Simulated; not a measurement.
The mean radii <r> (bohr) of the occupied orbitals of an atom or ion are listed with their occupations. Calculated with a radial shooting solver on a logarithmic mesh with Libxc functionals: Dirac Kohn-Sham, PBE, spin-unpolarised, spherical densities, point nucleus.

orbital  occ.      <r>
1s1/2       2  0.01342
2s1/2       2  0.05554
2p1/2       2  0.04493
2p3/2       4  0.05530
3s1/2       2   0.1446
3p1/2       2   0.1358
3p3/2       4   0.1544
3d3/2       4   0.1330
3d5/2       6   0.1385
4s1/2       2   0.3130
4p1/2       2   0.3111
4p3/2       4   0.3470
4d3/2       4   0.3423
4d5/2       6   0.3528
4f5/2       6   0.3379
4f7/2       8   0.3429
5s1/2       2   0.6222
5p1/2       2   0.6384
5p3/2       4   0.6968
5d3/2     0.4   0.7352
5d5/2     0.6   0.7512

Name the element and its charge. Open shells, if any, are shared by 2j + 1.

Answer. Z = 93, neptunium, charge +24: Np24+ in [Xe] 4f14 5d1. The 1s radius gives Z: for a bare nucleus <r> = (2 gamma + 1)/(2Z) with gamma = sqrt(1 - (Z/c)^2), 0.01327 bohr for Z = 93, and screening makes it slightly larger (0.01342 here). The occupations add up to 69, and the charge is Z minus that.

Run time: the calculation behind this took 0.28 s of wall time on one thread (processor not recorded).
